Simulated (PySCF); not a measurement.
Identify the unknown among the candidates.

All candidates are C5H13NSi.

| technique | computed result |
| --- | --- |
| Polarisability | 96.0 au [B3LYP/def2-SVPD] |
| UV, strongest line | among the 8 lowest singlet transitions: S2 at 5.61 eV (221 nm, f = 0.056) [TDDFT B3LYP/def2-SVPD] |
| Triplet | lowest triplet excitation (Tamm–Dancoff): 4.30 eV [TDA B3LYP/def2-SVPD] |
| 13C NMR | chemical shifts (computed TMS as zero) by class: 152.5 (1 C), 116.0 (1 C), 50.7 (1 C), 41.0 (1 C), 37.0 (1 C) ppm [GIAO PBE0/pcSseg-1] |
| 1H NMR | chemical shifts (computed TMS as zero) by class: 6.15 (1 H), 5.32 (1 H), 4.97 (1 H), 4.45 (3 H), 3.00 (2 H), 2.36 (2 H), 1.43 (2 H), -1.00 (1 H) ppm [GIAO PBE0/pcSseg-1] |
| Rotational structure | rotational constants A, B, C: 2.708, 1.521, 1.068 GHz [GFN2-xTB] |

Electronic properties: PySCF, gas phase, density fitting. Levels stand in brackets. Isolated species at its GFN2-xTB geometry (one conformer only). NMR classes are plain means over equivalent atoms (diastereotopic ones count apart unless rotation or inversion swaps them), as if these changed places fast.

Question: Which candidate is it?
A. `C=C[Si@H](CC)NC`
B. `C=CCCCN[SiH3]`
C. `CC[C@H]1C[Si@H](N)C1`
D. `CN[Si@H]1C[C@@H](C)C1`
E. `C=CC[SiH2]N(C)C`

Answer: B. It is `C=CCCCN[SiH3]`. Numbering: `[CH2:1]=[CH:2][CH2:3][CH2:4][CH2:5][NH:6][SiH3:7]`. Its formula, C5H13NSi, gives 1 degree of unsaturation: 0 rings and 1 π bond in the structure found. 5 carbons fall into 5 classes; from least to most shielded: alkene CH carbon [C2] (152.5 ppm), terminal =CH2 carbon [C1] (116.0 ppm), sp3 carbon bound to nitrogen [C5] (50.7 ppm), allylic carbon [C3] (41.0 ppm), chain CH2 carbon [C4] (37.0 ppm). Hydrogen classes from least to most shielded: 1 H on an alkene CH carbon, C2 (6.15 ppm), 1 H on a terminal =CH2 carbon, C1 (5.32 ppm), 1 H on a terminal =CH2 carbon, C1 (4.97 ppm), 3 H on an SiH3 silicon, Si7 (4.45 ppm), 2 H on an sp3 carbon bound to nitrogen, C5 (3.00 ppm, a mean of values up to 1.1 ppm apart in this geometry), 2 H on an allylic carbon, C3 (2.36 ppm, a mean of values up to 0.6 ppm apart in this geometry), 2 H on a chain CH2 carbon, C4 (1.43 ppm), 1 H on a silicon-bound nitrogen, N6 (-1.00 ppm). The optimised geometry has point group C1 and is an asymmetric top.

The others, at the same levels:
- `CN[Si@H]1C[C@@H](C)C1` fails: it has 4 carbon classes against 5; its computed 13C shifts are 33.1 (1 C), 30.8 (2 C), 29.5 (1 C), 24.1 (1 C) ppm, 1H shifts are 4.97 (1 H), 2.85 (3 H), 1.98 (1 H), 1.77 (2 H), 1.12 (3 H), 0.91 (2 H), 0.31 (1 H) ppm and lowest triplet excitation (Tamm–Dancoff) is 5.40 eV (against 4.30 eV).
- `C=CC[SiH2]N(C)C` fails: it has 4 carbon classes against 5; its computed 13C shifts are 140.8 (1 C), 120.6 (1 C), 40.9 (2 C), 25.1 (1 C) ppm, 1H shifts are 6.06 (1 H), 5.40 (1 H), 5.23 (1 H), 4.61 (2 H), 2.53 (6 H), 1.98 (2 H) ppm and strongest line among the 8 lowest singlet transitions is S6 at 6.51 eV (190 nm, f = 0.093) (against S2 at 5.61 eV).
- `CC[C@H]1C[Si@H](N)C1` fails: it has 4 carbon classes against 5; its computed 13C shifts are 38.9 (1 C), 33.7 (1 C), 29.3 (2 C), 15.1 (1 C) ppm, 1H shifts are 5.19 (1 H), 1.87 (1 H), 1.61 (2 H), 1.35 (2 H), 1.09 (2 H), 0.95 (3 H), 0.62 (2 H) ppm and lowest triplet excitation (Tamm–Dancoff) is 5.68 eV (against 4.30 eV).
- `C=C[Si@H](CC)NC` fails: its computed 13C shifts are 146.9 (1 C), 145.3 (1 C), 32.2 (1 C), 9.1 (1 C), 8.7 (1 C) ppm, 1H shifts are 6.60 (1 H), 6.49 (1 H), 6.29 (1 H), 4.99 (1 H), 2.77 (3 H), 1.00 (3 H), 0.66 (1 H), 0.65 (1 H), -0.22 (1 H) ppm and strongest line among the 8 lowest singlet transitions is S6 at 6.73 eV (184 nm, f = 0.113) (against S2 at 5.61 eV).

Each candidate is one conformer, not necessarily the lowest. Dipoles, sizes and rotational constants follow the conformer. The torsions of the flexible species, by atom-mapped SMILES:
- `[CH2:1]=[CH:2][CH2:3][CH2:4][CH2:5][NH:6][SiH3:7]`: C1–C2–C3–C4 130°, C2–C3–C4–C5 -67°, C3–C4–C5–N6 67°, C4–C5–N6–Si7 -142°
- `[CH3:1][NH:2][Si@H:3]1[CH2:4][C@@H:5]([CH3:6])[CH2:7]1`: C1–N2–Si3–C4 176°
- `[CH2:1]=[CH:2][CH2:3][SiH2:4][N:5]([CH3:6])[CH3:7]`: C1–C2–C3–Si4 109°, C2–C3–Si4–N5 -168°, C3–Si4–N5–C6 -37°
- `[CH3:1][CH2:2][C@H:3]1[CH2:4][Si@H:5]([NH2:6])[CH2:7]1`: C1–C2–C3–C4 178°, H–N6–Si5–C4 -46°, H–N6–Si5–C4 93°
- `[CH2:1]=[CH:2][Si@H:3]([CH2:4][CH3:5])[NH:6][CH3:7]`: C1–C2–Si3–C4 -99°, C2–Si3–C4–C5 58°, C2–Si3–N6–C7 -58°

Wall-clock times with 20 atoms in the input: PBE0/pcSseg-1 NMR shielding (5 runs), 36 s to 1.8 min each; TDDFT B3LYP/def2-SVPD (5 runs), 47 s to 1.8 min each. They ran on one thread of various Arm Neoverse and Intel Xeon processors. The times give a sense of scale, and aren't a controlled comparison. The hosts were shared, so the times are rough.
